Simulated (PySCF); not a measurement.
MS cations for M along the halogens

HF with double-zeta basis sets in PySCF, for the lowest determinant that a PBE0 search found; no spin–orbit coupling. De refers to high-spin ground-configuration atoms (the charge goes to the atom of lower measured ionisation energy or higher electron affinity, which is not always the lowest computed limit). A positive dipole points towards S; it is taken about the centre of mass and depends on that origin.

```
 M                   basis  reference  charged atom  state (unpaired electrons)  Re (Å)  ωe (cm⁻¹)  De (eV)  μ (D)
 F           jorge-DZP-DKH        UHF            S+              triplet (π ↑↑)   1.523       1050     0.77   3.10
 I  cc-pV(D+d)Z/cc-pVDZ-PP        UHF            S+              triplet (π ↑↑)   2.253        418     1.21   2.79
At                def2-SVP        UHF           At+              triplet (π ↑↑)   2.396        315      n/a   2.98
```

The shortest bond is that of SF⁺ (1.523 Å), the longest that of AtS⁺ (2.396 Å).

The rows differ in basis set, which adds steps of its own.

Down a group the atoms grow and get heavier, so bonds lengthen and wavenumbers fall; this series shows no clear exception.

These are scalar-relativistic numbers at best; spin–orbit coupling would shift them, the dissociation energy most. For an ion De counts to the pair picked by the measured ionisation energies or electron affinities, which need not be the lowest pair at this level. Hartree–Fock leaves out correlation, which carries a large part of most bond energies and some tenths to 1 eV of ionisation energies. States were picked by a PBE0 search and need not be the measured ground states.
